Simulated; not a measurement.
The mean radii <r> (bohr) of the occupied orbitals of an atom or ion are listed with their occupations. Method: Dirac Kohn-Sham, BLYP, spin-unpolarised, spherical densities, point nucleus; computed with a radial shooting solver on a logarithmic mesh with Libxc functionals.

| orbital | occ. | <r> |
|---|---|---|
| 1s1/2 | 2 | 0.01237 |
| 2s1/2 | 2 | 0.05106 |
| 2p1/2 | 2 | 0.04098 |
| 2p3/2 | 4 | 0.05209 |
| 3s1/2 | 2 | 0.1334 |
| 3p1/2 | 2 | 0.1249 |
| 3p3/2 | 4 | 0.1448 |
| 3d3/2 | 4 | 0.1244 |
| 3d5/2 | 6 | 0.1301 |
| 4s1/2 | 2 | 0.2883 |
| 4p1/2 | 2 | 0.2858 |
| 4p3/2 | 4 | 0.3240 |
| 4d3/2 | 4 | 0.3182 |
| 4d5/2 | 6 | 0.3293 |
| 4f5/2 | 6 | 0.3131 |
| 4f7/2 | 8 | 0.3184 |
| 5s1/2 | 2 | 0.5885 |
| 5p1/2 | 2 | 0.6076 |
| 5p3/2 | 4 | 0.6871 |
| 5d3/2 | 4 | 0.7520 |
| 5d5/2 | 6 | 0.7786 |
| 6s1/2 | 2 | 1.254 |
| 6p1/2 | 2 | 1.369 |
| 6p3/2 | 4 | 1.569 |
| 5f5/2 | 3 | 1.036 |
| 5f7/2 | 4 | 1.059 |

Name the element and its charge. Open shells, if any, are shared by 2j + 1.

Answer. Z = 98, californium, charge +5: Cf5+ in [Rn] 5f7. The 1s radius gives Z: for a bare nucleus <r> = (2 gamma + 1)/(2Z) with gamma = sqrt(1 - (Z/c)^2), 0.01223 bohr for Z = 98, and screening makes it slightly larger (0.01237 here). The occupations add up to 93, and the charge is Z minus that.

The run behind this took 0.26 s on one thread (processor not recorded).
